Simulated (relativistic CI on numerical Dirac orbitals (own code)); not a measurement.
# Forbidden transitions in No²³⁺

Method of calculation: Dirac-Coulomb-Breit CI, orbitals from a KLI potential per configuration, model QED, unscaled Slater integrals (own radial code, finite nucleus).

Configurations in the expansion (outside the closed core [Kr] 4d10 4f14 5s2): 5p6 5d10 6s, 5p6 5d10 5f, 5p6 5d10 6p, 5p6 5d10 6d, 5p6 5d9 6s 5f, 5p6 5d10 6f, 5p6 5d9 6s2, 5p6 5d10 5g, 5p6 5d10 6g, 5p6 5d9 6s 5g, 5p6 5d10 7s, 5p5 5d10 6s 5f. Double excitations out of closed p, d and f shells are left out; levels of such configurations are missing from the list, as are those of other unlisted configurations, and high levels can miss mixing partners.

```csv
λ vac (nm),Lower,Upper,Type,A (s⁻¹),gf,Branching (%)
7.1269,5p6 5d10 5f 2F°_5/2 [2],5p6 5d9 6s 5f 2G°_7/2 [48],E2,6.13e+05,3.73e-06,5.1
7.1888,5p6 5d10 5f 2F°_5/2 [2],5p6 5d9 6s 5f 2F°_7/2 [45],E2,2.46e+06,1.53e-05,17.2
7.2423,5p6 5d10 5f 2F°_5/2 [2],5p6 5d9 6s 5f 2H°_9/2 [44],E2,2.39e+05,1.88e-06,21.1
7.2645,5p6 5d10 6s 2S_1/2 [1],5p6 5d9 6s2 2D_3/2 [34],E2,2.15e+07,6.80e-05,2.1
7.2713,5p6 5d10 5f 2F°_5/2 [2],5p6 5d9 6s 5f 4G°_7/2 [42],E2,1.28e+07,8.11e-05,90.1
7.2956,5p6 5d10 5f 2F°_7/2 [3],5p6 5d9 6s 5f 2G°_7/2 [48],E2,1.09e+07,6.95e-05,90.0
7.3005,5p6 5d10 5f 2F°_5/2 [2],5p6 5d9 6s 5f 4G°_5/2 [41],E2,9.62e+06,4.61e-05,69.0
7.3110,5p6 5d10 5f 2F°_7/2 [3],5p6 5d9 6s 5f 2F°_5/2 [47],E2,1.02e+07,4.90e-05,40.7
7.3332,5p6 5d10 5f 2F°_7/2 [3],5p6 5d9 6s 5f 2G°_9/2 [46],E2,1.85e+07,1.49e-04,98.9
7.3503,5p6 5d10 5f 2F°_5/2 [2],5p6 5d9 6s 5f 4D°_5/2 [39],E2,1.27e+06,6.19e-06,35.6
7.3605,5p6 5d10 5f 2F°_7/2 [3],5p6 5d9 6s 5f 2F°_7/2 [45],E2,7.90e+06,5.13e-05,55.0
7.4166,5p6 5d10 5f 2F°_7/2 [3],5p6 5d9 6s 5f 2H°_9/2 [44],E2,8.27e+05,6.82e-06,73.0
7.4367,5p6 5d10 5f 2F°_5/2 [2],5p6 5d9 6s 5f 2D°_5/2 [38],E2,7.63e+06,3.80e-05,67.1
7.4378,5p6 5d10 5f 2F°_7/2 [3],5p6 5d9 6s 5f 2H°_11/2 [43],E2,1.60e+07,1.60e-04,99.6
7.4409,5p6 5d10 5f 2F°_5/2 [2],5p6 5d9 6s 5f 2D°_3/2 [37],E2,8.11e+06,2.69e-05,72.7
7.4606,5p6 5d10 5f 2F°_5/2 [2],5p6 5d9 6s 5f 2H°_9/2 [36],E2,1.54e+07,1.28e-04,99.6
7.4776,5p6 5d10 5f 2F°_7/2 [3],5p6 5d9 6s 5f 4G°_5/2 [41],E2,2.23e+06,1.12e-05,16.0
7.5142,5p6 5d10 5f 2F°_5/2 [2],5p6 5d9 6s 5f 4H°_7/2 [35],E2,3.43e+06,2.32e-05,92.3
7.5299,5p6 5d10 5f 2F°_7/2 [3],5p6 5d9 6s 5f 4D°_5/2 [39],E2,2.08e+06,1.06e-05,58.2
7.6205,5p6 5d10 5f 2F°_7/2 [3],5p6 5d9 6s 5f 2D°_5/2 [38],E2,3.51e+06,1.83e-05,30.8
7.6250,5p6 5d10 5f 2F°_7/2 [3],5p6 5d9 6s 5f 2D°_3/2 [37],E2,3.99e+05,1.39e-06,3.6
7.7019,5p6 5d10 5f 2F°_7/2 [3],5p6 5d9 6s 5f 4H°_7/2 [35],E2,2.28e+05,1.62e-06,6.1
8.0083,5p6 5d10 5f 2F°_5/2 [2],5p6 5d9 6s 5f 2F°_7/2 [27],E2,1.31e+06,1.01e-05,45.7
8.1299,5p6 5d10 5f 2F°_5/2 [2],5p6 5d9 6s 5f 4F°_9/2 [24],E2,4.27e+05,4.23e-06,13.6
8.1841,5p6 5d10 5f 2F°_7/2 [3],5p6 5d9 6s 5f 2F°_5/2 [29],E2,9.41e+06,5.67e-05,91.4
8.1958,5p6 5d10 5f 2F°_7/2 [3],5p6 5d9 6s 5f 2G°_9/2 [28],E2,1.08e+07,1.09e-04,98.3
8.2166,5p6 5d10 5f 2F°_5/2 [2],5p6 5d9 6s 5f 2D°_5/2 [22],E2,6.06e+06,3.68e-05,71.9
8.2219,5p6 5d10 5f 2F°_7/2 [3],5p6 5d9 6s 5f 2F°_7/2 [27],E2,1.28e+06,1.04e-05,44.4
8.2644,5p6 5d10 5f 2F°_5/2 [2],5p6 5d9 6s 5f 2G°_7/2 [20],E2,1.25e+07,1.02e-04,99.7
8.2705,5p6 5d10 5f 2F°_7/2 [3],5p6 5d9 6s 5f 2F°_7/2 [26],E2,1.27e+07,1.04e-04,99.5
8.2959,5p6 5d10 5f 2F°_7/2 [3],5p6 5d9 6s 5f 4G°_11/2 [25],E2,2.35e+06,2.92e-05,100.0
8.2961,5p6 5d10 5f 2F°_5/2 [2],5p6 5d9 6s 5f 4G°_9/2 [19],E2,4.12e+06,4.26e-05,98.5
8.2998,5p6 5d10 5f 2F°_5/2 [2],5p6 5d9 6s 5f 4F°_5/2 [18],E2,7.37e+06,4.57e-05,78.2
8.3501,5p6 5d10 5f 2F°_7/2 [3],5p6 5d9 6s 5f 4F°_9/2 [24],E2,2.71e+06,2.83e-05,86.4
8.3890,5p6 5d10 5f 2F°_5/2 [2],5p6 5d9 6s 5f 2D°_3/2 [15],E2,1.08e+07,4.56e-05,2.5
8.4242,5p6 5d10 5f 2F°_5/2 [2],5p6 5d9 6s 5f 2H°_9/2 [14],E2,9.31e+06,9.91e-05,99.8
8.4245,5p6 5d10 5f 2F°_7/2 [3],5p6 5d9 6s 5f 2H°_11/2 [23],E2,1.11e+07,1.42e-04,100.0
8.4416,5p6 5d10 5f 2F°_7/2 [3],5p6 5d9 6s 5f 2D°_5/2 [22],E2,2.33e+06,1.49e-05,27.7
8.4421,5p6 5d10 5f 2F°_7/2 [3],5p6 5d9 6s 5f 2D°_3/2 [21],E2,6.91e+06,2.95e-05,3.9
8.4631,5p6 5d10 5f 2F°_5/2 [2],5p6 5d9 6s 5f 4D°_5/2 [12],E2,5.44e+05,3.51e-06,70.7
8.5294,5p6 5d10 5f 2F°_7/2 [3],5p6 5d9 6s 5f 4F°_5/2 [18],E2,2.01e+06,1.32e-05,21.4
8.5410,5p6 5d10 5f 2F°_5/2 [2],5p6 5d9 6s 5f 2P°_1/2 [11],E2,1.35e+07,2.96e-05,8.6
8.5874,5p6 5d10 5f 2F°_7/2 [3],5p6 5d9 6s 5f 4F°_7/2 [16],E2,3.12e+04,2.76e-07,71.1
8.6873,5p6 5d10 5f 2F°_7/2 [3],5p6 5d9 6s 5f 4H°_11/2 [13],E2,2.76e+05,3.75e-06,100.0
8.7020,5p6 5d10 5f 2F°_7/2 [3],5p6 5d9 6s 5f 4D°_5/2 [12],E2,2.18e+05,1.48e-06,28.3
```

Terms are leading LS components. Brackets give the number of a level in order of energy, since labels repeat. The list gives strong lines, with weight on those to low levels. Levels whose partners in the same complex of configurations lie outside the list can be far off, and so can their lines. Rates are taken at the computed energies, electric ones in the length gauge.

At this charge transitions that keep the count of f electrons are usually good to a few per cent. Levels that differ in their count of f electrons can be misplaced by several ten thousand cm⁻¹, since the correlation energy of f electrons is missing or only estimated; rates across such gaps can be off by orders of magnitude.

LS names give the leading component of a level, which can be under half, so a name can repeat, a term be missing and a line seem to break the LS rules.

Time and hardware: the run behind this took 1.7 s (wall time) on one thread of Arm Neoverse N1. The host was shared with other jobs.
